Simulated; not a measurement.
Isolated molecules relaxed with PBE0-D4/def2-TZVP; ΔE leaves out vibrations. CBS: MP2 limit from def2 TZ/QZ plus the TZ coupled-cluster correction, frozen cores. Each species was taken in one conformer, which may not be the lowest.

`BCC(O)[SiH3]` + `F[SiH2]P` → `F[SiH2]P[SiH3]` + `BCCO`  (ligand exchange at the Si–C bond)

| species | HF/def2-QZVPP energy (Eh) |
| --- | --- |
| `BCC(O)[SiH3]` | -469.51622 |
| `F[SiH2]P` | -731.59536 |
| `F[SiH2]P[SiH3]` | -1021.72015 |
| `BCCO` | -179.41015 |

**Question.** Work out ΔE.

**Answer.** ΔE = (-1021.72015) + (-179.41015) − (-469.51622) − (-731.59536) = -0.01872 Eh = -0.51 eV. CCSD(T)/CBS gives -0.51 eV.

Largest T1 diagnostic among the species: 0.013.

Wall-clock times of runs on species here: PBE0-D4/def2-TZVP vibrational analysis (3 runs), 61 s to 3.6 min each. They ran on 2 threads of Arm Neoverse V1 or Intel Xeon 6975P-C. Shared hosts; development build.
